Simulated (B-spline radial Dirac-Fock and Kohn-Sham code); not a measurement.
Relativistic shifts of the levels of Ra

System: the Ra atom in the configuration [Rn] 7s2.

Both columns are ΔSCF binding energies of the configuration average from an atomic code on a B-spline grid: non-relativistic Hartree-Fock with a point nucleus, and Dirac-Fock with a finite nucleus and the Coulomb interaction alone, averaged over the two j levels with weights 2j+1.

```tsv
shell	Hartree-Fock (eV)	Dirac-Fock (eV)	shift (eV)	shift (%)
1s	92132.2	104546.6	+12414.36	+13.47
2s	15939.6	19331.3	+3391.70	+21.28
2p	15369.5	16526.7	+1157.15	+7.53
3s	3993.6	4855.0	+861.48	+21.57
3p	3718.3	4044.2	+325.90	+8.76
3d	3209.6	3177.8	-31.84	-0.99
4s	1002.5	1227.3	+224.84	+22.43
4p	876.8	955.0	+78.18	+8.92
4d	644.7	629.8	-14.89	-2.31
4f	323.8	289.8	-33.99	-10.50
5s	219.2	266.0	+46.84	+21.37
5p	170.3	181.3	+10.93	+6.42
5d	85.13	76.83	-8.30	-9.75
6s	35.75	42.44	+6.69	+18.71
6p	20.87	20.81	-0.06	-0.28
7s	3.91	4.36	+0.45	+11.55
```

Relativity binds 1s, 2s, 2p, 3s, 3p, 4s, 4p, 5s, 5p, 6s, 7s more strongly, among those listed most of all 4s in relative terms, and 3d, 4d, 4f, 5d, 6p more weakly.

Values without a named source are computed, but for edge energies of neutral atoms, which are taken from tables.
